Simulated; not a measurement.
Ionisation ladder of beryllium, from Be to Be3+. Each ion is in the ground configuration listed by NIST, and IE = E(next ion) - E(this ion), with E = 0 for the bare nucleus. All-electron calculation, scalar-relativistic Kohn-Sham, BLYP, spin-polarised, spherical densities, finite nucleus; open shells are filled with parallel spins first; Fermi nuclear charge, rms radius 2.519 fm. Program: a radial shooting solver on a logarithmic mesh with Libxc functionals.

species  configuration  E (hartree)  IE, Delta-SCF (eV)  IE, NIST (eV)    kind  error (eV)
Be            [He] 2s2    -14.66446               8.979          9.323    exp.      -0.343
Be+           [He] 2s1    -14.33447              18.549         18.211    exp.      +0.338
Be2+              [He]    -13.65279              154.06         153.90  theory        +0.2
Be3+               1s1     -7.99136              217.46         217.72  theory        -0.3

Reference values: NIST Atomic Spectra Database (exp. = measured, semi-emp. = semi-empirical, theory = theoretical value adopted there). The ionisation energy per charge of the ion left behind rises most, in proportion, at Be2+ ([He]), from 9.275 to 51.352 eV.

Time and hardware: 4 timed runs behind this took 0.03 to 0.14 s of wall time each, on one thread (processor not recorded).
